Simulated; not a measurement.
Reactions of CH4Br2Si (`BrC[SiH2]Br`).

Isolated molecules relaxed with PBE0-D4/def2-TZVP; ΔE leaves out vibrations. CCSD(T)/CBS is the MP2 limit (def2-TZVPP, def2-QZVPP) plus CCSD(T) − MP2 in def2-TZVPP, frozen cores. This one scheme is used for every species. Functionals use def2-TZVPP. Elements past krypton have def2 core potentials. For Br, I outer-core shells are correlated without core-valence functions, which leaves a few kJ/mol of doubt a bond. Scalar relativity is left out up to krypton. One conformer a species, not always the lowest. Close contacts that the SMILES don't draw, and that count in the energies: Br···Al 2.84 Å in `[NH2][AlH][CH2]Br`.

```
                                                                reaction  CCSD(T)/CBS(def2) (kcal/mol)
`BrC[SiH2]Br` + `[NH2][AlH][CH]=S` → `S=C[SiH2]Br` + `[NH2][AlH][CH2]Br`                             ?
                              `BrC[SiH2]Br` + `BO` → `BOC[SiH2]Br` + HBr                          11.9
                                `BrC[SiH2]Br` + BH₃ → `B[SiH2]CBr` + HBr                             ?
                                `BrC[SiH2]Br` + H₂O → `O[SiH2]CBr` + HBr                           2.5
                                `BrC[SiH2]Br` + HI → `BrCI` + `[SiH3]Br`                          14.4
                              `BrC[SiH2]Br` + HCl → `ClCBr` + `[SiH3]Br`                          19.5
     `BrC[SiH2]Br` + `FCB(Cl)O[SiH3]` → `FC[SiH2]CBr` + `[SiH3]OB(Cl)Br`                          11.1
                              `BrC[SiH2]Br` + HBr → `Br[SiH2]Br` + `CBr`                             ?
                              `BrC[SiH2]Br` + HCl → `Cl[SiH2]Br` + `CBr`                         -21.7
```

Q: Fill in the missing values. (An estimate is asked.)

A: the program gave: `BrC[SiH2]Br` + `[NH2][AlH][CH]=S` → `S=C[SiH2]Br` + `[NH2][AlH][CH2]Br`: +1.7 kcal/mol; `BrC[SiH2]Br` + BH₃ → `B[SiH2]CBr` + HBr: +28.8 kcal/mol; `BrC[SiH2]Br` + HBr → `Br[SiH2]Br` + `CBr`: -21.3 kcal/mol.

Largest T1 diagnostic: 0.015, for `[NH2][AlH][CH]=S`.

Wall-clock times of runs on species here (2 to 11 atoms): PBE0-D4/def2-TZVPP single point (22 runs), 0.2 to 6 s each on 2 to 4 threads; MP2/def2-QZVPP single point (15 runs), 4.7 to 38 s each on 2 to 4 threads, plus one NVIDIA H100 GPU for one of the runs; CCSD(T)/def2-TZVPP single point (22 runs), 0.25 s to 3.9 min each on 2 to 4 threads, plus one NVIDIA H100 GPU for one of the runs; PBE0-D4/def2-TZVP vibrational analysis (17 runs), 0.8 s to 3 min each on 2 to 4 threads. They ran on various AMD EPYC, Arm Neoverse and Intel Xeon processors (where recorded). Some hosts and some GPUs were shared with other jobs. The program was a development build.
